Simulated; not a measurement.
CH5BSi, SMILES `B[C][SiH3]` (charge 0, multiplicity 3).

Cartesian coordinates (Å):
SMILES: B[C][SiH3]
```xyz
8

B      1.8650    -0.2441    -0.0449
C      0.3803    -0.0575    -0.0033
Si    -1.4207     0.1905     0.0414
H      2.3771    -1.1981     0.4735
H      2.5672     0.5589    -0.5959
H     -1.7650     1.6344    -0.0625
H     -2.0103    -0.5384    -1.1140
H     -1.9936    -0.3456     1.3056
```
Charge 0, spin multiplicity 3.

**Question.** Give the CASSCF energy and the corrected energy for frozen-core fic-MRCISD+Q@CASSCF(2e,2o)/cc-pVTZ // PBE0-D3(BJ)/def2-TZVP.

**Answer.** 
```
Item                            Value
-----------------------  ------------
CASSCF energy            -354.3285 Ha
corrected energy         -354.7225 Ha
weight of the reference         0.879
```
